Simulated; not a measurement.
Cu2(guanMe)2 (C₁₀H₂₄Cu₂N₆), relaxed as a singlet with RKS r2SCAN-D4/def2-SVP, starting from the GFN2-xTB geometry. Force threshold 0.03 eV/Å.

Single mean-field runs in def2-SVP are fitted with def2-universal-jkfit.

Start:

```xyz
42

Cu    0.166    1.138   -0.395
N     1.565    0.458   -1.525
C     2.552    1.378   -2.060
C     1.712   -0.845   -1.722
N     2.619   -1.335   -2.666
C     3.764   -2.102   -2.253
C     2.639   -0.854   -4.022
N     0.984   -1.715   -1.038
C     1.002   -3.115   -1.422
Cu   -0.204   -1.141    0.358
N    -1.367   -0.425    1.710
C    -1.710   -1.249    2.856
C    -1.760    0.840    1.676
N    -2.734    1.321    2.556
C    -3.993    0.649    2.736
C    -2.397    2.302    3.554
N    -1.251    1.678    0.784
C    -1.846    2.992    0.622
H     2.230    1.798   -3.019
H     3.522    0.894   -2.196
H     2.678    2.204   -1.361
H     3.853   -3.022   -2.842
H     3.671   -2.362   -1.202
H     4.692   -1.526   -2.385
H     2.654   -1.713   -4.704
H     1.738   -0.279   -4.216
H     3.517   -0.234   -4.247
H    -0.001   -3.526   -1.314
H     1.672   -3.692   -0.775
H     1.326   -3.239   -2.458
H    -2.605   -1.852    2.663
H    -1.879   -0.645    3.750
H    -0.886   -1.933    3.057
H    -4.802    1.387    2.673
H    -4.079    0.142    3.706
H    -4.132   -0.079    1.940
H    -1.408    2.703    3.353
H    -3.123    3.123    3.555
H    -2.391    1.855    4.559
H    -1.267    3.754    1.155
H    -1.847    3.254   -0.436
H    -2.873    3.012    0.993
```

```
        step   energy (eV)  largest force component (eV/Å)  SCF passes
           1  -108947.0363                           0.899          21
           2  -108947.2169                           0.416          23
           3  -108947.2760                           0.157          22
4 (rejected)  -108947.1715                           0.886          28
           5  -108947.2991                           0.056          21
           6  -108947.3143                           0.056          22
           7  -108947.3284                           0.157          21
           8  -108947.3378                           0.156          22
           9  -108947.3536                           0.151          21
          10  -108947.3624                           0.078          21
          11  -108947.3674                           0.104          20
          12  -108947.3704                           0.057          21
          13  -108947.3719                           0.034          22
          14  -108947.3724                           0.013          22
```

Force components are those of the run's own axes.

End:

```xyz
42

Cu    0.177    1.125   -0.359
N     1.650    0.504   -1.341
C     2.836    1.327   -1.494
C     1.698   -0.797   -1.664
N     2.640   -1.240   -2.591
C     3.411   -2.441   -2.376
C     2.894   -0.518   -3.816
N     0.853   -1.678   -1.107
C     0.532   -2.908   -1.808
Cu   -0.172   -1.124    0.364
N    -1.176   -0.433    1.789
C    -1.150   -1.075    3.091
C    -1.696    0.797    1.666
N    -2.641    1.240    2.590
C    -3.727    0.394    3.026
C    -2.584    2.565    3.160
N    -1.319    1.608    0.666
C    -2.214    2.657    0.214
H     2.812    1.960   -2.402
H     3.761    0.725   -1.535
H     2.919    2.012   -0.634
H     3.157   -3.252   -3.086
H     3.241   -2.809   -1.356
H     4.491   -2.225   -2.487
H     2.809   -1.201   -4.683
H     2.148    0.278   -3.935
H     3.902   -0.059   -3.847
H    -0.542   -3.127   -1.691
H     1.079   -3.788   -1.414
H     0.746   -2.843   -2.890
H    -1.949   -1.832    3.220
H    -1.245   -0.349    3.919
H    -0.191   -1.605    3.219
H    -4.693    0.920    2.898
H    -3.646    0.098    4.091
H    -3.752   -0.517    2.415
H    -1.641    3.048    2.872
H    -3.421    3.213    2.835
H    -2.615    2.505    4.264
H    -1.940    3.659    0.598
H    -2.178    2.721   -0.886
H    -3.263    2.467    0.505
```

By distances, no bond broke or formed. The bond that changes most is Cu1–N2, from 1.92 to 1.88 Å (atoms count from 1).

No frequencies were taken in this run, so the end may be a saddle point.

It took 56 s on 2 threads of AMD EPYC 7R13 on a shared host and a share (18 GiB) of an NVIDIA H100 80GB HBM3.
